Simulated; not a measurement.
A made-up structure of CH$_{5}$BOSi, singlet:

```xyz
9
angstrom
C -0.2149 0.5393 -1.2561
B -0.4623 -0.4363 -0.0798
Si 0.5129 -0.3317 1.6808
O 0.0831 0.6343 2.7790
H 0.5184 0.0040 -1.8866
H 0.2399 1.4971 -1.0009
H -1.0875 0.6925 -1.8945
H 0.0334 1.3850 3.3912
H 1.6664 -1.2719 1.8652
```

It is relaxed with PBE-D4/def2-SVP and then PBE0-D4/def2-TZVP. Atoms count as bonded within 1.22 times the sum of their covalent radii (H–H: 0.88 Å). The end point is not checked to be a true minimum.

(1) Does its bonding change? (Judge from chemistry; the calculation decides.)

## Answers

(1) By the calculation: No: no bond forms or breaks.

Where it ends: The first stage lowers the energy by 1.52 eV in 20 steps. It ends as CH₅BOSi ([CH3][B][SiH][OH]):
C1  (-0.214, 0.582, -1.361)
B2  (-0.056, 0.091, 0.071)
Si3  (0.743, -0.165, 1.738)
O4  (0.015, 0.375, 3.128)
H5  (0.569, 0.050, -1.926)
H6  (-0.003, 1.648, -1.489)
H7  (-1.172, 0.333, -1.825)
H8  (0.099, 1.313, 3.297)
H9  (1.308, -1.515, 1.965)
(Å)

Labels in which every atom is bracketed show which atoms are joined, not bond orders.

For scale, one of the runs: PBE0-D4/def2-TZVP relaxation, 160 basis functions, launched by `dft run in.yaml --threads 2 --pin off --events-out ev --progress --plain --max-ram 4352MiB`. Hardware: 2 CPU threads of an Arm Neoverse V2, shared host. Wall time about 36 s.
